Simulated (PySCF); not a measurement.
Ions at one geometry of Y(CN)3

PySCF 2.14.0, RKS PBE0, Y def2-SVP with ECP28, C def2-SVP, N def2-SVP; non-relativistic Hamiltonian with scalar-relativistic core potentials where named; density fitting; no spin-orbit coupling; singlets restricted, open shells unrestricted. The geometry is relaxed for charge 0, singlet, vacuum:

```xyz
7

Y     0.0000    0.0000    0.0000
C     2.3188    0.0000    0.0000
N     3.4852    0.0000    0.0000
C    -1.1594    2.0081    0.0000
N    -1.7426    3.0183    0.0000
C    -1.1594   -2.0081    0.0000
N    -1.7426   -3.0183    0.0000
```

Energies count from the relaxed state; an electron taken off or put on is at rest in vacuum. Charges and spins are Mulliken's.

```tsv
state	energy (eV)	spin squared	charge on Y1 (e)	spin on Y1 (e)	dipole about the centre of mass (D)
charge 0, singlet, vacuum	0.00	0.00	1.36	0.00	0.00
charge +1, doublet, vacuum	11.72	0.76	1.55	-0.01	0.09
```

**Question.** What does the state charge -1, doublet, vacuum give?

**Answer.** energy (eV) -2.19, spin squared 0.75, charge on Y1 (e) 0.60, spin on Y1 (e) 1.04, dipole about the centre of mass (D) 0.00.

With an electron taken off (doublet) the charges change, summed by element, by Y +0.20 e, C +0.33 e, N +0.47 e. The vertical ionisation energy is 11.72 eV, against −ε(HOMO) = 9.95 eV of the relaxed state. The level lies 1.8 eV too high, as is usual for semilocal functionals and global hybrids, which keep a self-interaction error.

With an electron put on (doublet) the charges change, summed by element, by Y -0.75 e, C +0.08 e, N -0.33 e. The vertical electron affinity is 2.19 eV, against −ε(LUMO) = 3.77 eV of the relaxed state. The basis has no diffuse functions, which an added electron needs.

Open shells may have lower solutions than those found.

Timing: 4 timed runs behind this (inputs of 7 atoms) took 3.3 to 24 s of wall time each, on 2 threads of Arm Neoverse V1. The hosts were shared with other jobs.
